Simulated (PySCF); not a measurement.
C2H9BS, charge +1, doublet, at a GFN2-xTB geometry (a state made from the parent by changing its charge; the spin is typed, not shown lowest). Base run: M062X/STO-3G run with PySCF.

Geometry (Å):
```xyz
13

B      1.5357     0.5034     0.9017
H      2.2695    -0.3126     0.4635
H      1.5109     1.6568     0.6451
H      1.7808     0.4913     2.0669
C     -0.0355    -1.4339    -0.8396
S     -0.1930    -0.1156     0.3917
C     -1.0440     1.1602    -0.5712
H      0.5016    -1.0717    -1.7123
H     -1.0289    -1.7676    -1.1275
H      0.5049    -2.2605    -0.3866
H     -0.4682     1.4091    -1.4588
H     -1.1603     2.0397     0.0559
H     -2.0248     0.7897    -0.8575
```
Charge +1, spin multiplicity 2.
Orbitals are unrestricted.
All else is at PySCF's defaults.
Base energy -498.71194 Eh.

Each row names what was changed in the base input (with any setting that the change needs).

```tsv
change	ΔE vs base (µEh)	grid points	electrons on the grid
base	0.0	149440	41.00002
grids.prune = dft.gen_grid.treutler_prune	7.4	129720	41.00001
grids.atom_grid = (150, 974)	-33.0	1056984	41.00000
grids.becke_scheme = stratmann	-5.2	149440	41.00002
grids.prune = dft.gen_grid.sg1_prune	91.2	64280	41.00029
grids.radi_method = delley	-17.3	161400	41.00002
grids.level = 2	-207	93720	41.00001
small_rho_cutoff = 0	0.0	149440	41.00002
grids.prune = off	0.5	238576	41.00002
grids.radi_method = gauss_chebyshev	36.3	146200	41.00002
grids.atom_grid = (50, 194)	1353	85928	41.00024
```

Open shells are given as the SCF converged; they aren't shown to be the lowest states, and a large step between rows can be another state.
